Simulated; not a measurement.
Results of a calculation; reference values are marked as such.
All-electron atom: Ni9+ in [Ne] 3s2 3p5 3d2 (not the ground configuration).

Level of theory: non-relativistic Kohn-Sham, PBE, spin-polarised, spherical densities, point nucleus; open shells are filled with parallel spins first (a radial shooting solver on a logarithmic mesh with Libxc functionals).

Energy parts (eV):
part                      energy
total                 -40181.367
kinetic                40160.222
electron-nucleus      -91538.442
Hartree                12710.860
exchange-correlation   -1514.006

Orbitals (lengths in bohr, moments of r in powers of bohr; <r^-3> diverges for s and p1/2):
\begin{tabular}{lrrrr}
orbital & occ. & eigenvalue (eV) & <1/r> & <r^-3> \\ \hline
1s up & 1 & -8352.764 & 27.51 & - \\
1s down & 1 & -8352.096 & 27.51 & - \\
2s up & 1 & -1195.315 & 5.959 & - \\
2s down & 1 & -1192.632 & 5.967 & - \\
2p up & 3 & -1073.240 & 5.915 & 598.7 \\
2p down & 3 & -1070.867 & 5.921 & 600.1 \\
3s up & 1 & -312.4450 & 2.073 & - \\
3s down & 1 & -306.3334 & 2.060 & - \\
3p up & 3 & -273.7177 & 1.990 & 98.39 \\
3p down & 2 & -267.6362 & 1.976 & 96.78 \\
3d up & 2 & -209.9112 & 1.818 & 12.60 \\
3d down & 0 & -203.8500 & 1.807 & 12.49 \\
\end{tabular}

The highest occupied level is 3d up at -209.91 eV. Summed over all electrons, <r^2> = 5.389 bohr^2, which gives a Langevin (diamagnetic) susceptibility term of -4.27 x 10^-6 cm^3/mol. The density falls to 0.001 e/bohr^3 at r = 1.86 bohr. The electron density at the nucleus is 1.499e+04 e/bohr^3. The spin density at the nucleus is -0.716 e/bohr^3 (1s -0.709, 2s -1.701, 3s 1.694), a Fermi contact field of -37.6 T. Spin moment in Bohr magnetons: 3. Virial ratio -V/T = 2.00053.

Time and hardware: the run behind this needed 0.15 s (wall time) on one thread (processor not recorded).
